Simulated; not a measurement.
The numbers below are computed, except where a source is named.
Cr2+, configuration [Ne] 3s2 3p5 3d4 4p1 (not the ground configuration).

Level of theory: Dirac Kohn-Sham, BLYP, spin-unpolarised, spherical densities, point nucleus; open shells fill j = l - 1/2 first (a radial shooting solver on a logarithmic mesh with Libxc functionals).

Energy parts (hartree):
part                       energy
total                 -1047.96825
kinetic                1060.44009
electron-nucleus      -2478.87999
Hartree                 418.38127
exchange-correlation    -47.90963

Orbitals (lengths in bohr, moments of r in powers of bohr; r(max) is where P^2 peaks):
orbital	occ.	eigenvalue (hartree)	<r>	<r^2>	r(max)	<1/r>
1s1/2	2	-217.4165	0.06354	0.005430	0.04160	23.88
2s1/2	2	-25.70733	0.2929	0.1014	0.2435	5.069
2p1/2	2	-22.02370	0.2577	0.08187	0.1959	5.011
2p3/2	4	-21.70494	0.2606	0.08357	0.1982	4.935
3s1/2	2	-3.81286	0.8869	0.9061	0.7715	1.596
3p1/2	2	-2.77802	0.9318	1.019	0.7842	1.477
3p3/2	3	-2.73829	0.9399	1.037	0.7908	1.460
3d3/2	4	-1.11792	1.118	1.574	0.7876	1.161
3d5/2	0	-1.11387	1.121	1.583	0.7896	1.158
4s1/2	0	-0.79739	2.541	7.304	2.245	0.5199
4p1/2	1	-0.58891	2.957	9.931	2.590	0.4428
4p3/2	0	-0.58476	2.976	10.06	2.608	0.4396
4d3/2	0	-0.31866	4.270	20.83	3.790	0.3094
4d5/2	0	-0.31829	4.275	20.88	3.795	0.3091

The highest occupied level is 4p1/2 at -16.025 eV. The configuration is held as typed, so some empty levels lie below it. Summed over all electrons, <r^2> = 23.90 bohr^2, which gives a Langevin (diamagnetic) susceptibility term of -18.9 x 10^-6 cm^3/mol.

Time and hardware: the run behind this took 0.11 s (wall time) on one thread (processor not recorded).
